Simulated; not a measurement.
Spin states of Si(Me)(OEt)3, started from a rough parent molecule geometry. Each multiplicity (1, 3) was relaxed separately from this start (or a copy with other small noise):

```xyz
29

C     -2.4918    -2.9076     0.9324
C     -2.2312    -1.4714     0.5136
O     -0.9026    -1.3338     0.0857
Si    -0.1732    -0.1138    -0.6626
C     -0.6816     0.1938    -2.4694
O     -0.4487     1.2122     0.2918
C      0.0521     2.4988     0.1462
C     -0.3934     3.3840     1.2919
O      1.4203    -0.4494    -0.8028
C      2.2258    -0.8844     0.2502
C      3.6941    -0.7299    -0.2695
H     -1.7479    -3.1794     1.7789
H     -3.4826    -2.9997     1.3410
H     -2.3129    -3.5638     0.1161
H     -2.9202    -1.2069    -0.2708
H     -2.4591    -0.7869     1.3754
H     -0.2200     1.0097    -2.8950
H     -0.5992    -0.7064    -3.0708
H     -1.8070     0.3992    -2.4997
H      1.1652     2.4348     0.1304
H     -0.2848     2.9445    -0.7643
H      0.0306     4.3550     1.2449
H     -1.4928     3.4364     1.3509
H     -0.0828     2.9506     2.2440
H      2.0454    -0.3095     1.1643
H      2.0247    -1.9686     0.4728
H      3.8253    -1.3402    -1.1364
H      4.3533    -1.1538     0.5220
H      3.8949     0.2865    -0.4114
```

Charge 0. Energies are electronic, without zero-point terms. Runs at multiplicity 5 are not shown (unconverged, doubtful or too high), so this orders the listed states alone. The multiplicity alone is fixed; the spatial state is the one that the search reached.

Results with PBE0/def2-SVP (unrestricted):

```json
[
 {"state": "singlet", "ΔE (kcal/mol)": "0.0", "<S²>": "0.00", "point group": "C1", "bonding": "same bonds, tetrahedral", "Hessian": "very flat minimum (lowest mode 14 cm⁻¹; its symmetry is not resolved)"},
 {"state": "triplet", "ΔE (kcal/mol)": "97.1", "<S²>": "2.00", "point group": "C1", "bonding": "complex of C7H17O3Si + H (closest contact H···H 3.1 Å), C[CH]O[Si](C)(OCC)OCC.[H]", "Hessian": "very flat minimum (lowest mode 14 cm⁻¹; its symmetry is not resolved)"}
]
```

- singlet: distances Si4–O3 1.652 Å, Si4–C5 1.854 Å, Si4–O6 1.664 Å, Si4–O9 1.652 Å; angles at Si4 105, 107, 107, 112, 112, 114°.
- triplet: distances Si4–O3 1.646 Å, Si4–C5 1.849 Å, Si4–O6 1.658 Å, Si4–O9 1.672 Å; angles at Si4 105, 105, 110, 110, 112, 114°.

triplet: Which piece holds the spin is not read from the run.
triplet: Distances between the pieces and their soft modes are only loosely converged.
